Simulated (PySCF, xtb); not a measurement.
Al(H)2(F)(SH2) (AlFH₄S), SMILES S.[F][AlH2] (of its parts, which are bonded in the computed structure), neutral, multiplicity 1.

GFN2-xTB (xtb) at its own geometry gives an orbital gap of 4.23 eV and a dipole moment of 2.62 D.

The structure is a stationary point at B3LYP-D3(BJ)/def2-TZVP.

Task: What does PySCF with HF/def2-TZVPD give? (An estimate is asked for; the answer gives what the named calculation found.)

Result: gap 12.27 eV (levels -11.30 and 0.96 eV), dipole 3.64 D.
